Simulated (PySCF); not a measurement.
Al(H)2(OH)(PH3) (AlH6OP), SMILES P.[OH][AlH2] (of its parts, which are bonded in the computed structure), neutral, multiplicity 1. Atoms are numbered in the order given.

```xyz
9

Al    -0.8897     0.1201     0.6904
H     -0.6544    -0.9460     1.8626
H     -2.1059    -0.0212    -0.3324
O     -0.2668     1.7206     0.8733
H      0.2424     1.9913     1.6385
P      0.8288    -0.8653    -0.9842
H      2.2010    -1.0172    -0.6544
H      0.9896    -0.1850    -2.2180
H      0.5953    -2.1683    -1.4946
```
Charge 0, spin multiplicity 1.

Geometry optimised at PBE0-D3(BJ)/def2-SVP.

Computed with PySCF 2.14.0 with TDA-ωB97X/def2-SVPD.

Vertical excitations. The molecule is in vacuum.

Computed UV-visible absorptions:
```
state  energy (eV)  λ (nm)      f                                                                 main pairs
-----  -----------  ------  -----  -------------------------------------------------------------------------
S1            6.75     184  0.006                                                             HOMO→LUMO 76 %
S2            6.92     179  0.003                                                           HOMO−1→LUMO 86 %
S3            7.26     171  0.009    HOMO−1→LUMO+2 33 %, HOMO→LUMO+4 14 %, HOMO→LUMO+1 13 %, HOMO→LUMO+3 8 %
S4            7.59     163  0.041    HOMO→LUMO+1 32 %, HOMO→LUMO+2 21 %, HOMO−1→LUMO+2 13 %, HOMO−2→LUMO 7 %
S5            7.72     161  0.014                   HOMO−1→LUMO+2 35 %, HOMO→LUMO+2 29 %, HOMO−1→LUMO+1 12 %
S6            7.83     158  0.397                                       HOMO−1→LUMO+1 44 %, HOMO→LUMO+2 34 %
S7            7.92     157  0.054                     HOMO→LUMO+3 55 %, HOMO→LUMO+1 11 %, HOMO−1→LUMO+1 10 %
S8            7.96     156  0.058  HOMO−2→LUMO 26 %, HOMO−1→LUMO+3 22 %, HOMO→LUMO+1 10 %, HOMO−1→LUMO+4 7 %
S9            8.23     151  0.227     HOMO−2→LUMO 28 %, HOMO−3→LUMO 26 %, HOMO−1→LUMO+4 9 %, HOMO→LUMO+4 6 %
S10           8.33     149  0.029      HOMO→LUMO+4 54 %, HOMO→LUMO+3 11 %, HOMO−1→LUMO+3 10 %, HOMO→LUMO 8 %
T1            6.24     199      0                                            HOMO−1→LUMO 60 %, HOMO→LUMO 9 %
T2            6.39     194      0                      HOMO−1→LUMO+2 48 %, HOMO→LUMO 14 %, HOMO−3→LUMO+2 9 %
T3            6.57     189      0                                         HOMO→LUMO 50 %, HOMO−1→LUMO+2 17 %
T4            7.09     175      0      HOMO→LUMO+4 22 %, HOMO→LUMO+3 19 %, HOMO→LUMO+1 18 %, HOMO→LUMO+5 8 %
```
Triplets are in the Tamm–Dancoff approximation.
